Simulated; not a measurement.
A nudged elastic band was laid between two geometries of BCl2F + H2 (6 atoms, charge 0, multiplicity 1).

Level of theory: RKS PBE0-D4/def2-SVP.

```
movable images  : 9
climbing image  : yes
spring          : 5.0 eV/Å²
optimiser       : quadratic models (default)
start path      : through a guess of the saddle point
force threshold : 0.05 eV/Å
iteration limit : 60
end points      : relaxed
```

Image 0:

```xyz
6
Properties=species:S:1:pos:R:3
B -0.034 0.520 0.106
Cl -0.009 0.934 1.799
F 1.092 0.231 -0.498
Cl -1.519 0.506 -0.805
H -0.245 -2.539 0.572
H -0.113 -2.301 1.282
```

Image 10:

```xyz
6
Properties=species:S:1:pos:R:3
B -0.115 -0.365 -0.596
Cl -0.088 -0.130 2.500
F 1.076 0.177 -0.700
Cl -1.522 0.617 -0.930
H -0.226 -1.539 -0.362
H 0.046 -1.409 2.545
```

Question: What changes between the two ends?

Answer: Bonds broken: B1–Cl2, H5–H6. Bonds formed: B1–H5, Cl2–H6. BCl2F + H2 becomes BClFH + ClH.

Question: Give the energies along the band, and the barrier.

Answer: It converged. The highest image is number 6 of 0 to 10, 1.46 eV above the first end and 0.85 eV above the last; the last end lies 0.61 eV above the first. A vibrational analysis at the climbing image gives one clearly imaginary mode, 866i cm⁻¹: a first-order saddle point. The orbitals stay closed-shell, which can raise the energy where a bond breaks towards radicals; this wasn't checked here.

```csv
image,path coordinate (Å),energy (eV),B1–Cl2 (Å),H5–H6 (Å),B1–H5 (Å)
0,0.00,0.00,1.74,0.76,3.10
1,0.36,0.01,1.75,0.76,2.79
2,0.72,0.06,1.75,0.76,2.50
3,1.08,0.19,1.76,0.76,2.17
4,1.44,0.49,1.79,0.77,1.82
5,1.80,1.01,1.90,0.85,1.50
6,2.16,1.46,2.10,1.08,1.31
7,2.64,0.97,2.52,1.49,1.22
8,3.11,0.70,2.92,1.91,1.21
9,3.58,0.63,3.07,2.40,1.20
10,4.06,0.61,3.11,2.92,1.20
```

Question: What is the geometry of the highest image?

Answer: 
```xyz
6
Properties=species:S:1:pos:R:3
B -0.073 -0.302 0.034
Cl -0.068 0.086 2.100
F 1.112 0.055 -0.439
Cl -1.563 0.283 -0.704
H -0.139 -1.596 0.237
H -0.097 -1.175 1.229
```

Question: What are the harmonic wavenumbers there?

Answer: 866i, 195, 282, 396, 694, 763, 852, 1076, 1307, 1393, 1682, 2207 cm⁻¹.

Run time: 6.3 min on 1 thread of AMD EPYC 9R45 96-Core Processor (Zen 5), with other jobs on the host, peak memory 0.16 GiB.
